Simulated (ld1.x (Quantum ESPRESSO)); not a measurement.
**Building the PAW potential for Cm (Z = 96) (PBE, scalar-relativistic).**

* Element: curium (Cm)
* Generator: ld1.x (Quantum ESPRESSO) 7.5
* Type: PAW
* Functional: PBE
* Relativity: scalar-relativistic
* Frozen core: [Xe] 4f14
* Valence charge: 28
* Reference configuration: 5d10 5f7 6s2 6p6 6d1 7s2 7p0
* Partial waves: 6s (bound): rcut 2.00, rcutus 2.15 bohr; 7s (bound): rcut 2.00, rcutus 2.15 bohr; 6p (bound): rcut 2.20, rcutus 2.55 bohr; 7p (bound, empty): rcut 2.20, rcutus 2.55 bohr; 5d (bound): rcut 1.35, rcutus 1.45 bohr; 6d (bound): rcut 1.35, rcutus 1.45 bohr; 5f (bound): rcut 1.00, rcutus 1.35 bohr; 5f channel at 0.65 Ry: rcut 1.00, rcutus 1.35 bohr
* Local potential: all-electron potential smoothed inside 1.05 bohr (lloc = -1)
* Core correction: Bessel-smoothed model core inside 1.05 bohr
* Augmentation charge: PSQ, inside the norm-conserving radii

All-electron outer shells of the reference configuration (PBE, scalar-relativistic, ld1.x):

```tsv
shell	level (eV)	outermost node (bohr)	outermost maximum (bohr)
5s	-374.32	0.35	0.58
5p	-247.49	0.38	0.65
5d	-121.04	0.40	0.73
6s	-56.05	0.72	1.23
6p	-25.95	0.82	1.49
5f	-6.80	0.40	0.91
7s	-4.53	1.60	3.23
6d	-2.01	0.98	2.25
7p	-1.11	2.06	4.82
```

Results:

```
Largest excitation error                  : +29 meV (all-electron minus pseudo) for 5d10 5f6 6s2 6p6 6d2 7s2 7p0, out of 7 test configurations
Lowest eigenvalue of the overlap operator : -0.30 (p channel); it is negative, so in a basis up to 400 Ry S is not positive definite and the file is unfit for use
Density cutoff estimated by the generator : 551 Ry
```

The ghost test of this file was not conclusive. Its overlap operator is not positive definite in a basis up to 400 Ry (lowest eigenvalue s -0.02, p -0.30), so the file is unfit for use: the generalised eigenproblem breaks down once the basis is large enough, and its test numbers describe a broken file.

Generation and tests took about 2.7 s on one core of a shared server CPU.
